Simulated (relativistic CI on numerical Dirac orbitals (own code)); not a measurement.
# Level scheme of Es XCVII

Method of calculation: Dirac-Coulomb-Breit CI, separate exchange-only KLI orbitals for each configuration, a model potential for QED, unscaled Slater integrals (own radial code, finite nucleus).

Configuration list (outside the closed core 1s2): 2s, 2p, 3s, 3p, 3d, 4s, 4p, 4d, 4f, 5s, 5p, 5d, 5f, 5g, 6s, 6p, 6d. Levels of other configurations are missing.

The lowest level is 2s 2S_1/2, with 100 % of that term; Hund's rules for 2s give 2S with J = 1/2, in agreement.

| No. | Configuration | Term | J | E (10³ cm⁻¹) | % | Next component (%) |
| --- | --- | --- | --- | --- | --- | --- |
| 1 | 2s | 2S | 1/2 | 0 | 100 |  |
| 2 | 2p | 2P° | 1/2 | 2574 | 100 |  |
| 3 | 2p | 2P° | 3/2 | 51234 | 100 |  |
| 4 | 3s | 2S | 1/2 | 183039 | 100 |  |
| 5 | 3p | 2P° | 1/2 | 183685 | 100 |  |
| 6 | 3p | 2P° | 3/2 | 198244 | 100 |  |
| 7 | 3d | 2D | 3/2 | 198318 | 100 |  |
| 8 | 3d | 2D | 5/2 | 201822 | 100 |  |
| 9 | 4s | 2S | 1/2 | 244606 | 100 |  |
| 10 | 4p | 2P° | 1/2 | 244857 | 100 |  |
| 11 | 4p | 2P° | 3/2 | 250911 | 100 |  |
| 12 | 4d | 2D | 3/2 | 250945 | 100 |  |
| 13 | 4f | 2F° | 5/2 | 252437 | 100 |  |
| 14 | 4d | 2D | 5/2 | 252439 | 100 |  |
| 15 | 4f | 2F° | 7/2 | 253140 | 100 |  |
| 16 | 5s | 2S | 1/2 | 272142 | 100 |  |
| 17 | 5p | 2P° | 1/2 | 272264 | 100 |  |
| 18 | 5p | 2P° | 3/2 | 275319 | 100 |  |
| 19 | 5d | 2D | 3/2 | 275337 | 100 |  |
| 20 | 5f | 2F° | 5/2 | 276102 | 100 |  |
| 21 | 5d | 2D | 5/2 | 276103 | 100 |  |
| 22 | 5g | 2G | 7/2 | 276463 | 100 |  |
| 23 | 5f | 2F° | 7/2 | 276464 | 100 |  |
| 24 | 5g | 2G | 9/2 | 276676 | 100 |  |
| 25 | 6s | 2S | 1/2 | 286722 | 100 |  |
| 26 | 6p | 2P° | 1/2 | 286791 | 100 |  |
| 27 | 6p | 2P° | 3/2 | 288537 | 100 |  |
| 28 | 6d | 2D | 3/2 | 288548 | 100 |  |
| 29 | 6d | 2D | 5/2 | 288990 | 100 |  |

Energies count from the lowest computed level; ° marks odd parity.

The mean weight of the leading LS term, summed over parents, in these 29 levels is 100 %, and that of the leading jj configuration (from the same eigenvectors) 100 %.

At this charge energies of transitions that change n are usually good to better than 1 %, and those within a shell (Δn = 0) to a few per cent.

Timing: the calculation behind this took 1.6 s (wall time) on one thread (processor not recorded).
